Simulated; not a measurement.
Reactions of H8N2OSi2, SMILES `N[Si](N)(O)[SiH3]`.

Isolated molecules relaxed with PBE0-D4/def2-TZVP; ΔE leaves out vibrations. CCSD(T)/CBS adds triple-zeta CCSD(T) − MP2 to the extrapolated MP2 energy (def2 sets, frozen cores). This one scheme is used for every species, atoms too. DFT in def2-TZVPP. No spin–orbit coupling; open shells (•) take unrestricted orbitals. Spin–orbit coupling would lower the free atoms: a little for O, Si. Each species was taken in one conformer, which may not be the lowest.

```tsv
reaction	CCSD(T)/CBS(def2) (eV)
`N[Si](N)(O)[SiH3]` + H₂ → `N[SiH](N)[SiH3]` + H₂O	?
`N[Si](N)(O)[SiH3]` + `O[SiH3]` → `N[Si](O)([SiH3])O[SiH3]` + NH₃	-0.70
`N[Si](N)(O)[SiH3]` + HCl → `N[Si](N)([SiH3])Cl` + H₂O	-0.07
`N[Si](N)(O)[SiH3]` → 8 H• + 2 N• + O• + 2 Si•	46.60
`N[Si](N)(O)[SiH3]` → `N[SiH3]` + `N[Si]O`	?
`N[Si](N)(O)[SiH3]` + CH₄ → `C[Si](N)(O)[SiH3]` + NH₃	0.74
`N[Si](N)(O)[SiH3]` + H–F → `N[Si](N)(O)F` + SiH₄	-1.82
`N[Si](N)(O)[SiH3]` + H₂ → `N[SiH](N)O` + SiH₄	-0.31
```

(1) Fill in the missing values. (An estimate is asked.)

Largest T1 diagnostic: 0.014, for `N[Si]O`.

## Answers

(1) The calculation gave: `N[Si](N)(O)[SiH3]` + H₂ → `N[SiH](N)[SiH3]` + H₂O: +1.00 eV; `N[Si](N)(O)[SiH3]` → `N[SiH3]` + `N[Si]O`: +1.60 eV.

Wall-clock times of runs on species here (2 to 15 atoms): PBE0-D4/def2-TZVPP single point (17 runs), 0.05 to 5.5 s each on 2 to 4 threads, plus one NVIDIA H100 GPU for 3 of the runs; PBE0-D4/def2-TZVP vibrational analysis (14 runs), 0.15 s to 3.4 min each on 2 to 4 threads. They ran on various AMD EPYC and Arm Neoverse processors (where recorded). Some hosts and some GPUs were shared, and the program was a development build.
